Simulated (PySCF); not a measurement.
The PySCF input for the hydrogen cyanide anion (doublet), with the C–N bond stretched to twice its length:
```python
from pyscf import gto, scf

mol = gto.Mole()
mol.atom = '''
    C    -0.47037547    0.30848606   -0.07955998
    N     1.71169591   -0.75334522    0.21867196
    H    -1.52236873   -0.29390926   -0.00953208
'''
mol.basis = '6-311g**'
mol.charge = -1
mol.spin = 1
mol.verbose = 4
mol.build()

mf = scf.UHF(mol)
mf.kernel()
mf.analyze()
```

### Question
What does this run give for the nuclear repulsion energy, total energy?

### Answer

- nuclear repulsion energy = 12.8363 Eh
- total energy = -92.5213 Eh

These values belong to the state on which the SCF converged, which isn't shown to be the lowest.
